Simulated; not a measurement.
A set of 12 reactions (ligand exchange), with CCSD(T)/CBS values in kJ/mol:

```json
{"reaction": "`N=[C](Cl)[GeH3]` + `N=C=O` → `O=C=[N][GeH3]` + `N=CCl`", "ΔE": "-52.3"}
{"reaction": "`C[Si](F)([SiH3])[SiH3]` + `CC(C)S` → `CC(C)S[SiH3]` + `C[SiH](F)[SiH3]`", "ΔE": "-58.5"}
{"reaction": "`NB(O)O[SiH3]` + `C=C[Si](N)(O)F` → `C=C[Si](N)(F)O[SiH3]` + `NB(O)O`", "ΔE": "-12.9"}
{"reaction": "`CC(C)[NH][Ga]([Cl])[Cl]` + H₂S → `[SH][Ga]([Cl])[Cl]` + `CC(C)N`", "ΔE": "-38.1"}
{"reaction": "`Cl[CH2][ZnH]` + CH₃OH → `C[O][ZnH]` + `CCl`", "ΔE": "-60.7"}
{"reaction": "`Cl[SiH2]BBr` + `CO[SiH2]S` → `CO[SiH2]S[SiH2]Cl` + `BBr`", "ΔE": "-87.5"}
{"reaction": "`C=C[SiH2][SiH](F)F` + HCl → `C=C[SiH2]Cl` + `F[SiH2]F`", "ΔE": "-112.3"}
{"reaction": "`C[O][Al]([OH])[O][SiH3]` + `C=CCN` → `C=CCN[SiH3]` + `C[O][Al]([OH])[OH]`", "ΔE": "56.7"}
{"reaction": "`[AlH2][O][AlH2]` + `NCN` → `NC[NH][AlH2]` + `[OH][AlH2]`", "ΔE": "62.8"}
{"reaction": "`C=N[SiH](O)F` + `[OH][GeH3]` → `O[SiH](F)[O][GeH3]` + `C=N`", "ΔE": "-88.8"}
{"reaction": "`[CH3][Nb]([NH2])(=[O])[OH]` + HCl → `[NH2][Nb](=[O])([OH])[Cl]` + CH₄", "ΔE": "-172.5"}
{"reaction": "`I[SiH]1CO1` + `[AsH3]` → `[AsH2][SiH]1CO1` + HI", "ΔE": "58.3"}
```

Isolated molecules relaxed with PBE0-D4/def2-TZVP; ΔE leaves out vibrations. CCSD(T)/CBS adds triple-zeta CCSD(T) − MP2 to the extrapolated MP2 energy (def2 sets, frozen cores). This one scheme is used for every species. Functionals use def2-TZVPP. B3LYP here is the variant with VWN-RPA as its local correlation; programs differ in this. Elements past krypton have def2 core potentials. For As, Br, Ga, Ge, I, Nb outer-core shells are correlated without core-valence functions, which leaves a few kJ/mol of doubt a bond. Scalar relativity is left out up to krypton. Each species was taken in one conformer, which may not be the lowest.

Task: Give the mean, mean absolute and largest difference (level minus CCSD(T)/CBS, kJ/mol) for: PBE-D4, PBE0-D4, B3LYP-D4, ωB97X-V, PBE, r2SCAN, PBE0, B3LYP, SCS-MP2/def2-TZVPP, CCSD(T)/def2-TZVPP, HF/def2-QZVPP, MP2/def2-QZVPP, MP2/CBS(def2), CCSD/CBS(def2). (An estimate is asked.)

Result: Computed: 
```
             level  mean  mean absolute  largest
            PBE-D4   2.6            8.8     21.2
           PBE0-D4   0.8            5.5     13.1
          B3LYP-D4  -0.7            3.0      6.2
           ωB97X-V  -0.3            2.5     -4.7
               PBE   3.0            9.4     18.3
            r2SCAN  -0.4            4.0    -11.0
              PBE0   1.2            6.1    -14.8
             B3LYP   0.1            5.2     13.2
SCS-MP2/def2-TZVPP  -2.9            4.3     -9.8
CCSD(T)/def2-TZVPP   0.2            2.1     -5.5
     HF/def2-QZVPP  -4.8           13.0    -31.3
    MP2/def2-QZVPP  -3.5            4.7    -11.1
     MP2/CBS(def2)  -3.5            5.0    -12.0
    CCSD/CBS(def2)  -0.1            1.8     -4.4
```

The largest T1 diagnostic in the set is 0.022, for `[NH2][Nb](=[O])([OH])[Cl]` (customary mark 0.02).

CCSD(T)/CBS is a level of theory with its own doubt, and the functionals carry their triple-zeta basis error, so these figures describe this set and don't rank the functionals.

Wall-clock times of runs on species here (2 to 15 atoms): PBE-D4/def2-TZVPP single point (47 runs), 0.2 to 10 s each on 2 to 4 threads, plus one NVIDIA H100 GPU for 7 of the runs; B3LYP-D4/def2-TZVPP single point (47 runs), 0.25 to 20 s each on 2 to 4 threads, plus one NVIDIA H100 GPU for 7 of the runs; wB97X-V/def2-TZVPP single point (47 runs), 0.45 to 21 s each on 2 to 4 threads, plus one NVIDIA H100 GPU for 7 of the runs; PBE0-D4/def2-TZVP relaxation (47 runs), 0.6 s to 6.6 min each on 2 to 4 threads, plus one NVIDIA H100 GPU for 8 of the runs; MP2/def2-QZVPP single point (28 runs), 3.4 to 49 s each on 2 to 4 threads, plus one NVIDIA H100 GPU for 7 of the runs; PBE0-D4/def2-TZVP vibrational analysis (41 runs), 1.5 s to 5.1 min each on 2 to 4 threads, plus one NVIDIA H100 GPU for 3 of the runs. They ran on various AMD EPYC, Arm Neoverse and Intel Xeon processors (where recorded). Some hosts and some GPUs were shared, and the program was a development build.
